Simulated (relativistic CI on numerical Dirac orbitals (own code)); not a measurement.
## Sensitivity of the levels of Cm57+ to α and to the nuclear radius

These numbers are calculated, not measured: Dirac-Coulomb-Breit CI, KLI orbitals optimised for each configuration, derivatives by finite differences, unscaled Slater integrals, QED left out (own radial code, finite nucleus).

Configuration list (outside the closed core [Ar] 3d10): 4s2 4p6 4d3, 4s2 4p6 4d2 4f, 4s2 4p5 4d4, 4s2 4p6 4d 4f2, 4s 4p6 4d4, 4p6 4d5, 4s2 4p6 4d 4f 5s, 4s2 4p6 4d2 5s. Levels of other configurations are missing.

With x = (α/α₀)² − 1 an excitation energy changes as ω = ω₀ + qx; K = 2q/ω₀ is the relative enhancement. Terms are leading LS components, so labels can repeat. The field-shift factor is F = δν/δ⟨r²⟩ for the transition from the lowest level.

Lowest level 4s2 4p6 4d3 2D_3/2.

```tsv
Level	ω₀ (cm⁻¹)	q (cm⁻¹)	K	F (GHz/fm²)
4s2 4p6 4d3 4F_5/2	548787	611700	2.23	58.2
4s2 4p6 4d3 4P_3/2	573926	609700	2.12	57.3
4s2 4p6 4d3 4P_1/2	600161	610800	2.04	56.2
4s2 4p6 4d3 2H_9/2	600812	607200	2.02	60.2
4s2 4p6 4d3 2G_7/2	601425	612800	2.04	58.6
4s2 4p6 4d3 2D_5/2	712990	621200	1.74	58.8
4s2 4p6 4d3 4F_7/2	1138214	1.221e+06	2.15	117
4s2 4p6 4d3 4F_9/2	1165151	1.223e+06	2.1	118
4s2 4p6 4d3 4P_3/2	1181119	1.225e+06	2.07	114
4s2 4p6 4d3 2P_1/2	1196278	1.225e+06	2.05	115
4s2 4p6 4d3 4P_5/2	1198335	1.221e+06	2.04	112
4s2 4p6 4d3 2H_11/2	1211823	1.22e+06	2.01	120
4s2 4p6 4d3 2F_5/2	1247661	1.23e+06	1.97	114
```

At this charge energies of transitions that change n are usually good to better than 1 %, and those within a shell (Δn = 0) to a few per cent.
